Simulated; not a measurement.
Saddle point of C3H9F3NSi, doublet (C₂H₉NSi (CN(C)[SiH3]) + CF₃ ([F][C]([F])[F]) → C₂H₈NSi ([CH2][N]([CH3])[SiH3]) + CHF₃ ([F][CH]([F])[F]); bonds formed: H1–C6; bonds broken: H1–C2), PBE0-D4/def2-TZVP structure:

H1  (1.003, 0.588, 0.705)
C2  (1.134, 0.104, -0.426)
N3  (-0.097, -0.350, -0.939)
C4  (-1.023, 0.693, -1.323)
Si5  (-0.674, -1.948, -0.594)
C6  (0.714, 1.134, 2.122)
F7  (1.057, 2.414, 2.222)
F8  (1.372, 0.434, 3.040)
F9  (-0.594, 1.018, 2.344)
H10  (1.558, 0.925, -1.013)
H11  (1.860, -0.701, -0.299)
H12  (-0.545, 1.377, -2.033)
H13  (-1.367, 1.283, -0.464)
H14  (-1.899, 0.260, -1.811)
H15  (-1.669, -2.297, -1.638)
H16  (-1.331, -2.081, 0.739)
H17  (0.500, -2.856, -0.632)
(Å)

Energies are electronic, without zero-point energy. Barriers and step energies count from the start structure reached by relaxing down the imaginary mode; all methods use the PBE0-D4 structures, on which another method's saddle can fall below an end. Basis: def2-TZVPP, with def2-QZVPP for the basis limit; cores frozen in the correlated methods; orbitals are unrestricted. B3LYP uses VWN-RPA correlation. Extrapolation: Hartree–Fock as exp(−7.88 √X), correlation as X^−2.97.

```csv
method,barrier (kJ/mol),step energy (kJ/mol)
SPW92,-20.6,-72.0
PBE-D4,1.1,-65.1
BLYP-D4,?,-68.8
r2SCAN-D4,15.4,-61.5
B97M-V,20.7,-65.1
PBE0-D4,21.4,-64.0
B3LYP-D4,?,-68.6
r2SCAN0-D4,31.3,-60.7
BHLYP-D4,42.1,-67.3
CAM-B3LYP-D4,29.1,-68.2
wB97X-V,32.5,-65.1
wB97M-V,33.1,-70.4
B2PLYP,30.2,-68.3
PBE-QIDH,38.2,-64.2
RPA on PBE,?,-68.4
HF,88.0,-54.8
MP2,47.3,-64.9
CCSD,47.4,-68.1
CCSD(T),39.3,-69.1
```

Problem. Fill in the withheld barriers. (To be estimated.)

Solution. The calculation gives: B3LYP-D4 19.4; BLYP-D4 4.0; RPA on PBE 36.4 kJ/mol. Each is the energy of the saddle less that of the start structure, by the same method.

For comparison, the barrier by CCSD(T) at an estimated basis limit (MP2 extrapolated from triple and quadruple zeta, plus CCSD(T) − MP2 in triple zeta) is 38.3 kJ/mol.

No T1 diagnostic of these runs exceeds 0.016. ⟨S²⟩ of the unrestricted Hartree–Fock references: 0.75 to 0.78 (a pure state has 0.75).

Radical steps of this kind take place in plasma deposition and etching.

Labels in which every atom is bracketed show which atoms are joined, not bond orders.

For scale, one of the runs: CCSD(T)/def2-TZVPP, 385 basis functions, launched by `dft run in.yaml --threads 4 --pin off --events-out ev --progress --plain --max-ram 66560MiB --backend cuda --devices 0, --max-vram 37GiB`. Hardware: 4 CPU threads of an AMD EPYC 7R13 and a share of one NVIDIA H100, shared host. Wall time 3.1 min; peak host memory 1.7 GiB.
